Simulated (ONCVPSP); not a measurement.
## Tl (Z = 81): ONCV pseudisation with PBE, scalar-relativistic reference atom.

ONCVPSP 4.0.1 input, shortened (lines: element, Z, core and valence counts, functional; n l f; lmax; l rc ep ncon nbas qcut; lloc lpopt rc5 dvloc0; l nproj debl; icmod fcfact rcfact), PBE, scalar-relativistic:

```
  Tl 81.00   10    5        4      upf
    1    0    2.00
    2    0    2.00
    2    1    6.00
    3    0    2.00
    3    1    6.00
    3    2   10.00
    4    0    2.00
    4    1    6.00
    4    2   10.00
    4    3   14.00
    5    0    2.00
    5    1    6.00
    5    2   10.00
    6    0    2.00
    6    1    1.00
    2
    0    1.65    0.00    5    9    8.30
    1    1.80    0.00    4    8    7.00
    2    1.30    0.00    4    7    6.70
    4    3    1.30    1.00
    0    3    3.90
    1    2    0.80
    2    2    3.30
    3    3.00    1.25
```

All-electron outer shells of the reference configuration (PBE, scalar-relativistic, ld1.x):

```csv
shell,level (eV),outermost node (bohr),outermost maximum (bohr)
4d,-375.02,0.19,0.39
5s,-131.00,0.46,0.80
4f,-114.03,–,0.36
5p,-76.10,0.50,0.91
5d,-15.49,0.53,1.11
6s,-9.55,1.04,2.08
6p,-2.37,1.23,2.91
```

Results:

| Quantity | Value |
| --- | --- |
| Cutoffs needed | 26 Ha and 37 Ha (the cutoffs (Ha) at which the residual kinetic energy of the hardest occupied pseudo-wave falls to 1 and 0.1 mHa per electron) |
| Ghost test | no bound ghost flagged; GHOST(+) flagged for s at 525.1 eV |
| Configuration tests | 1 of 4 tests not solved or not reliable |
| rms error of d²Exc/dni dnj | 4.83 mHa without and 0.91 mHa with the model core |

Generation and tests took about 3.7 s on one core of a shared server CPU.
